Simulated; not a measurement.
Method: scalar-relativistic Kohn-Sham, PBE, spin-polarised, spherical densities, finite nucleus; open shells are filled with parallel spins first (spin-orbit coupling, left out, can overturn this in heavy ions); Fermi nuclear charge, rms radius of each element as measured or else 0.836 A^(1/3) + 0.57 fm; computed with a radial shooting solver on a logarithmic mesh with Libxc functionals. Response by self-consistent Sternheimer equations with the Hartree and adiabatic LDA kernel, the relativistic mass of each level held fixed and spin-orbit coupling left out. For heavy and open-shell atoms this level of theory can miss by tens of per cent. Estimate the static dipole polarisabilities of At7+ ([Xe] 4f14 5d10) and Hg2+ ([Xe] 4f14 5d10) and the C6 coefficients of the three pairs.

Answer. alpha = 1.836 and 8.170 bohr^3; C6 = 7.471 (At7+-At7+), 18.52 (At7+-Hg2+), 53.62 (Hg2+-Hg2+) hartree bohr^6.

Timing: of two timed runs behind this, the shorter took 2 s of wall time and the longer 2.1 s, on one thread (processor not recorded).
